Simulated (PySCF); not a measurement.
PySCF input (BP86/def2-TZVPD):

```python
from pyscf import gto, scf, dft

mol = gto.M(
    atom='''
    B    -1.03929903   -1.88543556    0.43995818
    H    -1.94445218   -1.63127486   -0.36109026
    I     0.13473485    0.20865005   -0.03469246
    ''',
    basis='def2-tzvpd',
    ecp='def2-tzvp',
    charge=-1,
    spin=0,
    verbose=4,
)

mf = dft.RKS(mol, xc='bp86').density_fit(auxbasis='def2-universal-jkfit')
mf.grids.level = 3
mf.conv_tol = 1e-9
mf.max_cycle = 100
mf.max_memory = 1500
mf.kernel()
if not mf.converged:
    mf = mf.newton()
    mf.kernel(mf.make_rdm1())
mf.analyze()
```

End of the output:

```
Extra cycle  E= -323.269433844729  delta_E= 3.03e-10  |g|= 3.09e-05  |ddm|= 7.11e-05
converged SCF energy = -323.269433844729
**** SCF Summaries ****
Total Energy =                        -323.269433844729406
Nuclear Repulsion Energy =              33.904157552825581
One-electron Energy =                 -625.354392860490520
Two-electron Energy =                  268.180801462935506
Two-electron Coulomb Energy =          295.044276596374687
DFT Exchange-Correlation Energy =      -26.863475133439191
HOMO-LUMO gap [eV] =                     1.503451711605292
**** MO energy ****
MO #1   energy= -6.41114570119971  occ= 2
MO #2   energy= -6.36802572697042  occ= 2
MO #3   energy= -4.47317724871466  occ= 2
MO #4   energy= -4.47061245190133  occ= 2
MO #5   energy= -4.46816931477681  occ= 2
MO #6   energy= -1.6108501649778   occ= 2
MO #7   energy= -1.61036984474594  occ= 2
MO #8   energy= -1.60834736164281  occ= 2
MO #9   energy= -1.60628452893899  occ= 2
MO #10  energy= -1.60601359368461  occ= 2
MO #11  energy= -0.436553098865502 occ= 2
MO #12  energy= -0.227132972792173 occ= 2
MO #13  energy= -0.0848988282782237 occ= 2
MO #14  energy= -0.0618458814573799 occ= 2
MO #15  energy= -0.0521135442089591 occ= 2
MO #16  energy= 0.027601072770544  occ= 2
MO #17  energy= 0.0828519045547198 occ= 0
MO #18  energy= 0.10811910700658   occ= 0
MO #19  energy= 0.125129117186368  occ= 0
MO #20  energy= 0.135475066319465  occ= 0
MO #21  energy= 0.135975318643571  occ= 0
MO #22  energy= 0.157400973347498  occ= 0
MO #23  energy= 0.18786321121512   occ= 0
MO #24  energy= 0.214107565985546  occ= 0
MO #25  energy= 0.221048022093105  occ= 0
MO #26  energy= 0.230445403975897  occ= 0
MO #27  energy= 0.254601427616744  occ= 0
MO #28  energy= 0.254649579606904  occ= 0
MO #29  energy= 0.262222680230249  occ= 0
MO #30  energy= 0.265037730247115  occ= 0
MO #31  energy= 0.274526001303969  occ= 0
MO #32  energy= 0.282522545315435  occ= 0
MO #33  energy= 0.283367378399359  occ= 0
MO #34  energy= 0.309041536074841  occ= 0
MO #35  energy= 0.349214706669744  occ= 0
MO #36  energy= 0.352571537284055  occ= 0
MO #37  energy= 0.389867164149254  occ= 0
MO #38  energy= 0.406105513378867  occ= 0
MO #39  energy= 0.423655691088285  occ= 0
MO #40  energy= 0.431172459495227  occ= 0
MO #41  energy= 0.444376407331829  occ= 0
MO #42  energy= 0.449461623714512  occ= 0
MO #43  energy= 0.492699881471531  occ= 0
MO #44  energy= 0.494914987930953  occ= 0
MO #45  energy= 0.502402531504326  occ= 0
MO #46  energy= 0.506374606475192  occ= 0
MO #47  energy= 0.515584624263553  occ= 0
MO #48  energy= 0.541777726533637  occ= 0
MO #49  energy= 0.559018680089042  occ= 0
MO #50  energy= 0.686118371816872  occ= 0
MO #51  energy= 0.695024478130324  occ= 0
MO #52  energy= 0.703508881116968  occ= 0
MO #53  energy= 0.732423720025334  occ= 0
MO #54  energy= 0.747750940905168  occ= 0
MO #55  energy= 0.88835967175121   occ= 0
MO #56  energy= 0.905907814669805  occ= 0
MO #57  energy= 1.00142353118189   occ= 0
MO #58  energy= 1.00350164483331   occ= 0
MO #59  energy= 1.00448693166678   occ= 0
MO #60  energy= 1.02404164160371   occ= 0
MO #61  energy= 1.0330956875449    occ= 0
MO #62  energy= 1.06362165238984   occ= 0
MO #63  energy= 1.07183147522182   occ= 0
MO #64  energy= 1.10293230003657   occ= 0
MO #65  energy= 1.15250654348073   occ= 0
MO #66  energy= 1.28784400827284   occ= 0
MO #67  energy= 1.32684435124334   occ= 0
MO #68  energy= 1.37055443273945   occ= 0
MO #69  energy= 1.39488026676683   occ= 0
MO #70  energy= 1.55938055244746   occ= 0
MO #71  energy= 1.60599937008161   occ= 0
MO #72  energy= 1.61227956412593   occ= 0
MO #73  energy= 1.64136523435899   occ= 0
MO #74  energy= 1.65227872885253   occ= 0
MO #75  energy= 1.66731278293417   occ= 0
MO #76  energy= 1.683545263619     occ= 0
MO #77  energy= 1.77451947510372   occ= 0
MO #78  energy= 1.86868530686795   occ= 0
MO #79  energy= 1.94032516284275   occ= 0
MO #80  energy= 1.951533383036     occ= 0
MO #81  energy= 1.95694481401227   occ= 0
MO #82  energy= 2.06000301206712   occ= 0
MO #83  energy= 2.09221870253594   occ= 0
MO #84  energy= 2.12583450416935   occ= 0
MO #85  energy= 2.12611077656948   occ= 0
MO #86  energy= 2.17719466414943   occ= 0
MO #87  energy= 2.36445980205234   occ= 0
MO #88  energy= 2.47706840702051   occ= 0
MO #89  energy= 2.53327794772819   occ= 0
MO #90  energy= 3.03317752550564   occ= 0
MO #91  energy= 3.13499224270095   occ= 0
MO #92  energy= 3.13512860302614   occ= 0
MO #93  energy= 3.14478279984462   occ= 0
MO #94  energy= 3.15008753149712   occ= 0
MO #95  energy= 3.22065165445834   occ= 0
MO #96  energy= 3.24523220664912   occ= 0
MO #97  energy= 3.30763545613195   occ= 0
MO #98  energy= 3.48699791747974   occ= 0
MO #99  energy= 4.47060884992885   occ= 0
MO #100 energy= 13.7071618637488   occ= 0
MO #101 energy= 34.6250726320198   occ= 0
MO #102 energy= 34.6322753817204   occ= 0
MO #103 energy= 34.8085116360285   occ= 0
MO #104 energy= 42.8937066906278   occ= 0
MO #105 energy= 118.847060525247   occ= 0

WARN: Weak orthogonality for localized orbitals 2.120888091171027e-09

 ** Mulliken pop on meta-lowdin orthogonal AOs  **
 ** Mulliken pop  **
pop of  0 B 1s            1.99976
pop of  0 B 2s            1.68818
pop of  0 B 3s            0.06760
pop of  0 B 4s            0.00891
pop of  0 B 5s            0.02197
pop of  0 B 6s            0.01887
pop of  0 B 2px           0.74690
pop of  0 B 2py           0.79282
pop of  0 B 2pz           0.67843
pop of  0 B 3px           0.04564
pop of  0 B 3py           0.07224
pop of  0 B 3pz           0.04861
pop of  0 B 4px           0.01789
pop of  0 B 4py           0.02548
pop of  0 B 4pz           0.01834
pop of  0 B 3dxy          0.04085
pop of  0 B 3dyz          0.03251
pop of  0 B 3dz^2         0.01652
pop of  0 B 3dxz          0.01140
pop of  0 B 3dx2-y2       0.03642
pop of  0 B 4dxy          0.02139
pop of  0 B 4dyz          0.02298
pop of  0 B 4dz^2         0.00823
pop of  0 B 4dxz          0.00801
pop of  0 B 4dx2-y2       0.02611
pop of  0 B 5dxy          0.04013
pop of  0 B 5dyz          0.07113
pop of  0 B 5dz^2         0.01577
pop of  0 B 5dxz          0.02813
pop of  0 B 5dx2-y2       0.08433
pop of  0 B 4f-3          0.00303
pop of  0 B 4f-2          0.00201
pop of  0 B 4f-1          0.00242
pop of  0 B 4f+0          0.00185
pop of  0 B 4f+1          0.00109
pop of  0 B 4f+2          0.00090
pop of  0 B 4f+3          0.00520
pop of  1 H 1s            1.02231
pop of  1 H 2s            0.01309
pop of  1 H 3s            0.00254
pop of  1 H 2px           0.00189
pop of  1 H 2py           0.00815
pop of  1 H 2pz           0.00209
pop of  1 H 3px           0.01405
pop of  1 H 3py           0.01672
pop of  1 H 3pz           0.00509
pop of  2 I 4s            1.77125
pop of  2 I 5s            1.93010
pop of  2 I 6s            0.07055
pop of  2 I 7s            0.04517
pop of  2 I 8s            0.01996
pop of  2 I 9s            0.00097
pop of  2 I 10s           0.09061
pop of  2 I 4px           0.02104
pop of  2 I 4py           0.33318
pop of  2 I 4pz           0.33143
pop of  2 I 5px           1.64953
pop of  2 I 5py           1.69002
pop of  2 I 5pz           1.68885
pop of  2 I 6px           0.21366
pop of  2 I 6py           1.43541
pop of  2 I 6pz           1.02336
pop of  2 I 7px           1.51760
pop of  2 I 7py           0.00943
pop of  2 I 7pz           0.02263
pop of  2 I 8px           0.10854
pop of  2 I 8py           0.00167
pop of  2 I 8pz           0.00113
pop of  2 I 9px           0.11020
pop of  2 I 9py           0.00437
pop of  2 I 9pz           0.00740
pop of  2 I 4dxy          1.40228
pop of  2 I 4dyz          1.40197
pop of  2 I 4dz^2         1.40213
pop of  2 I 4dxz          1.40240
pop of  2 I 4dx2-y2       1.99527
pop of  2 I 5dxy          0.23450
pop of  2 I 5dyz          0.24176
pop of  2 I 5dz^2         0.24213
pop of  2 I 5dxz          0.23262
pop of  2 I 5dx2-y2       0.01824
pop of  2 I 6dxy          0.18933
pop of  2 I 6dyz          0.18790
pop of  2 I 6dz^2         0.18457
pop of  2 I 6dxz          0.19228
pop of  2 I 6dx2-y2       0.01099
pop of  2 I 7dxy          0.18691
pop of  2 I 7dyz          0.17850
pop of  2 I 7dz^2         0.17390
pop of  2 I 7dxz          0.19309
pop of  2 I 7dx2-y2       0.01034
pop of  2 I 4f-3          0.00008
pop of  2 I 4f-2          0.00004
pop of  2 I 4f-1          0.00002
pop of  2 I 4f+0          0.00004
pop of  2 I 4f+1          0.00002
pop of  2 I 4f+2          0.00002
pop of  2 I 4f+3          0.00007
pop of  2 I 5f-3          0.00017
pop of  2 I 5f-2          0.00025
pop of  2 I 5f-1          0.00040
pop of  2 I 5f+0          0.00022
pop of  2 I 5f+1          0.00016
pop of  2 I 5f+2          0.00014
pop of  2 I 5f+3          0.00121
 ** Mulliken atomic charges  **
charge of    0B =     -1.73205
charge of    1H =     -0.08594
charge of    2I =      0.81799

WARN: System has nonzero charge -1; the dipole moment is origin-dependent.
Location of origin: [0. 0. 0.]

Dipole moment(X, Y, Z, Debye):  1.58583,  4.76836, -1.85312
```

The populations and charges printed by `analyze()` are taken on meta-Löwdin orthogonalised orbitals and are not reliable here: iodine's filled shells are spread over several orbitals, and its positive charge is an artefact of that analysis. Plain Mulliken charges for the same run are B −0.49, H −0.08 and I −0.43.
